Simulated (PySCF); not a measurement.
Compound: C₆H₄ClNO₂.
SMILES: `[N+](c1ccc(Cl)cc1)([O-])=O`

Computed with PySCF, PBE0-D3(BJ)/def2-SVP geometry optimisation, gas phase.

Masses are those of the commonest isotopes; rigid-rotor values at the optimised geometry. 

(1) Give the principal moments of inertia and the rotational constants in MHz.

(2) What kind of rotor is it?

(3) What does the inertial defect say?

(4) Give the coordinates in the principal-axis frame, origin at the centre of mass.

(5) List the rotational levels J(Ka,Kc) to J = 3 (K).

(6) Which types of transition are allowed, and where do some lines up to J = 4 fall?

Answers

(1) Ia = 126.67, Ib = 883.04, Ic = 1009.70 u·Å²; 505379 MHz·u·Å²/I gives A = 3990, B = 572.3, C = 500.5 MHz.

(2) A near-prolate asymmetric top: κ = (2 × 572.3 − 3990 − 500.5)/(3990 − 500.5) = -0.96.

(3) Planar: Δ = Ic − Ia − Ib = -0.02 u·Å². For a rigid frame Δ = −2 Σ m c², so it vanishes when all atoms lie in the ab plane; here none is more than 0.02 Å from it.

(4) The sense of each axis is arbitrary; atoms in the order of the calculation.
```tsv
atom	mass (u)	a (Å)	b (Å)	c (Å)
O1	15.995	-3.141	-1.075	0.015
N2	14.003	-2.585	0.000	0.000
O3	15.995	-3.141	1.075	-0.012
C4	12.000	-1.117	0.000	-0.001
C5	12.000	-0.443	-1.217	-0.008
C6	12.000	0.947	-1.217	-0.008
C7	12.000	1.633	0.000	-0.001
Cl8	34.969	3.357	0.000	0.001
C9	12.000	0.946	1.217	0.005
C10	12.000	-0.443	1.217	0.004
H11	1.008	-1.017	-2.144	-0.012
H12	1.008	1.506	-2.154	-0.013
H13	1.008	1.505	2.153	0.011
H14	1.008	-1.017	2.143	0.008
```

(5) Above 0(0,0), as E/k:
J = 1: 1(0,1) 0.051, 1(1,1) 0.215, 1(1,0) 0.219
J = 2: 2(0,2) 0.154, 2(1,2) 0.315, 2(1,1) 0.325, 2(2,1) 0.817, 2(2,0) 0.817
J = 3: 3(0,3) 0.309, 3(1,3) 0.464, 3(1,2) 0.485, 3(2,2) 0.972, 3(2,1) 0.972, 3(3,1) 1.801, 3(3,0) 1.801
Those of J = 1 are B + C, A + C and A + B.

(6) The dipole components are |μa| = 3.10 D, |μb| = 0.00 D, |μc| = 0.00 D; the symmetry axis of this C2v structure is a, so μb and μc vanish by symmetry and there are no b-type or c-type lines. Some lines, for components of 0.1 D or more:

```json
{"type": "a", "branch": "Q", "J(Ka,Kc)": "3(1,2) ← 3(1,3)", "MHz": "431", "lower level (cm⁻¹)": "0.323"}
{"type": "a", "branch": "Q", "J(Ka,Kc)": "4(1,3) ← 4(1,4)", "MHz": "718", "lower level (cm⁻¹)": "0.461"}
{"type": "a", "branch": "R", "J(Ka,Kc)": "1(0,1) ← 0(0,0)", "MHz": "1073", "lower level (cm⁻¹)": "0.000"}
{"type": "a", "branch": "R", "J(Ka,Kc)": "2(1,2) ← 1(1,1)", "MHz": "2074", "lower level (cm⁻¹)": "0.150"}
{"type": "a", "branch": "R", "J(Ka,Kc)": "2(0,2) ← 1(0,1)", "MHz": "2145", "lower level (cm⁻¹)": "0.036"}
{"type": "a", "branch": "R", "J(Ka,Kc)": "2(1,1) ← 1(1,0)", "MHz": "2217", "lower level (cm⁻¹)": "0.152"}
{"type": "a", "branch": "R", "J(Ka,Kc)": "3(1,3) ← 2(1,2)", "MHz": "3110", "lower level (cm⁻¹)": "0.219"}
{"type": "a", "branch": "R", "J(Ka,Kc)": "3(0,3) ← 2(0,2)", "MHz": "3214", "lower level (cm⁻¹)": "0.107"}
{"type": "a", "branch": "R", "J(Ka,Kc)": "3(2,2) ← 2(2,1)", "MHz": "3219", "lower level (cm⁻¹)": "0.568"}
{"type": "a", "branch": "R", "J(Ka,Kc)": "3(2,1) ← 2(2,0)", "MHz": "3223", "lower level (cm⁻¹)": "0.568"}
{"type": "a", "branch": "R", "J(Ka,Kc)": "3(1,2) ← 2(1,1)", "MHz": "3326", "lower level (cm⁻¹)": "0.226"}
{"type": "a", "branch": "R", "J(Ka,Kc)": "4(1,4) ← 3(1,3)", "MHz": "4146", "lower level (cm⁻¹)": "0.323"}
{"type": "a", "branch": "R", "J(Ka,Kc)": "4(0,4) ← 3(0,3)", "MHz": "4280", "lower level (cm⁻¹)": "0.215"}
{"type": "a", "branch": "R", "J(Ka,Kc)": "4(2,3) ← 3(2,2)", "MHz": "4290", "lower level (cm⁻¹)": "0.675"}
{"type": "a", "branch": "R", "J(Ka,Kc)": "4(3,2) ← 3(3,1)", "MHz": "4294", "lower level (cm⁻¹)": "1.251"}
{"type": "a", "branch": "R", "J(Ka,Kc)": "4(3,1) ← 3(3,0)", "MHz": "4294", "lower level (cm⁻¹)": "1.251"}
{"type": "a", "branch": "R", "J(Ka,Kc)": "4(2,2) ← 3(2,1)", "MHz": "4302", "lower level (cm⁻¹)": "0.676"}
{"type": "a", "branch": "R", "J(Ka,Kc)": "4(1,3) ← 3(1,2)", "MHz": "4433", "lower level (cm⁻¹)": "0.337"}
```

Whether it is a minimum is left open (no frequencies). These are rigid-rotor constants of the computed structure; measured ground-state constants (B0) also hold zero-point vibration. Quadrupole hyperfine structure (14N, 35Cl) is left out.

Time: 95 s of wall time. Hardware: one thread, Arm Neoverse V1, no GPU, on a shared host. That covers the optimisation of the geometry.

Conformer computed: `[O:1]=[N+:2]([O-:3])[c:4]1[cH:5][cH:6][c:7]([Cl:8])[cH:9][cH:10]1`: O1–N2–C4–C5 1°.
